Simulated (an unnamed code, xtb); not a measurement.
PBE against B3LYP (VWN5) for Si(Me)3Cl (SMILES C[Si](C)(C)Cl), multiplicity 1. Each level is taken at its own relaxed geometries (xtb for GFN2-xTB; the unnamed code for the rest; where no basis is named, def2-TZVP; DFT functionals carry a dispersion term only where D3 is named).

The structure compared is the lowest at B3LYP (VWN5) among those that both levels reach and that pass the checks made (modes over 15 cm⁻¹, clear bonding, no singlet with degenerate open orbitals and, where defined, T1 under 0.022 for singlets or 0.03 for open shells and <S²> within 0.1 of the pure value). Its geometry at B3LYP (VWN5):

```xyz
14

C     -1.5136     0.7936    -0.5390
Si    -0.0316     0.1232     0.3861
C      1.5695     0.8155    -0.2910
C     -0.0198    -1.7480     0.3953
Cl    -0.1963     0.7588     2.3778
H     -1.4785     0.4898    -1.5893
H     -1.5392     1.8847    -0.5041
H     -2.4464     0.4211    -0.1109
H      1.7066     0.5131    -1.3333
H      1.5740     1.9067    -0.2527
H      2.4273     0.4552     0.2806
H      0.8216    -2.1343     0.9740
H      0.0654    -2.1347    -0.6245
H     -0.9388    -2.1451     0.8311
```
Charge 0, spin multiplicity 1.

| quantity | GFN2-xTB | PBE | B3LYP (VWN5) | PBE − B3LYP (VWN5) |
|---|---|---|---|---|
| mean Cl–Si bond (Å) | 2.045 | 2.097 | 2.097 | 0.000 |
| mean C–H bond (Å) | 1.086 | 1.100 | 1.093 | +0.007 |
| mean C–Si bond (Å) | 1.905 | 1.876 | 1.871 | +0.004 |
| highest mode (cm⁻¹) | 3051 | 3062 | 3106 | -45 |
| harmonic zero-point energy (kcal/mol) | 70.25 | 68.57 | 70.31 | -1.74 |

The ab initio and DFT runs are restricted. Only some starts were tried; other isomers or loose complexes may lie lower. Modes are matched by rank, not by symmetry. 

B3LYP (VWN5) is itself an approximate functional, so these are differences between two approximations. Differences are taken before rounding.
Bonds are judged by distance (1.2 times the sum of covalent radii, 1.32 for bridging hydrogen, 1.5 where pieces are held stiffly; atoms across a flat four-ring of two O, N, S or halogen bridges, and doubly bridged s-block atoms, are not joined).
